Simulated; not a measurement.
Consider the ligand exchange at a Ga–C bond: `N#[C][GaH][Cl]` + CH₃SH → `C[S][GaH][Cl]` + `C#N`.

Computed with an electronic-structure code on PBE0-D4/def2-TZVP structures; ΔE is electronic, products minus reactants. CCSD(T)/CBS adds triple-zeta CCSD(T) − MP2 to the extrapolated MP2 energy (def2 sets, frozen cores). This one scheme is used for every species. DFT in def2-TZVPP. B3LYP here is the variant with VWN-RPA as its local correlation; programs differ in this. For Ga outer-core shells are correlated without core-valence functions, which leaves a few kJ/mol of doubt a bond. Scalar relativity is left out up to krypton. One conformer a species, not always the lowest.

```
             level  ΔE (kJ/mol)
            PBE-D4        -62.9
           BLYP-D4        -61.0
          BHLYP-D4        -56.5
           ωB97M-V        -53.2
             B3LYP        -51.4
       HF/def2-SVP        -43.1
CCSD(T)/def2-TZVPP        -50.5
      HF/CBS(def2)        -39.1
```

Question: What does CCSD(T)/CBS give? (Best estimate.)

Answer: Computed: -58.0 kJ/mol. The listed levels differ from it by -4.9, -3.0, 1.5, 4.8, 6.6, 14.9, 7.5, 18.9 kJ/mol.

Largest T1 diagnostic among the species: 0.014.

The D4 term adds −7.4 kJ/mol with B3LYP and −4.0 kJ/mol with PBE0; it sums over pairs of atoms, weighted by their polarisabilities, and B3LYP, whose exchange is more repulsive, gets the larger term. At CCSD(T), def2-SVP lies +5.1 kJ/mol from the extrapolated value and def2-TZVPP +7.5 kJ/mol. In def2-TZVPP, CCSD(T) changes the Hartree–Fock value by −10.0 kJ/mol (the triples alone add −2.7 kJ/mol) and MP2 changes it by −13.4 kJ/mol.

CCSD(T)/CBS has its own doubt, a few kJ/mol and more with outer-core shells, so smaller differences from it don't rank the levels.

Wall-clock times of runs on species here (3 to 8 atoms): BLYP-D4/def2-TZVPP single point (4 runs), 0.3 to 2.1 s each; CCSD(T)/def2-SVP single point (4 runs), 0.2 to 4.4 s each; B97M-V/def2-TZVPP single point (4 runs), 0.85 to 9.5 s each; PBE0-D4/def2-TZVP vibrational analysis (4 runs), 3.6 s to 2.1 min each. They ran on 2 to 4 threads of Intel Xeon 6975P-C (where recorded). Some hosts were shared with other jobs. The program was a development build.
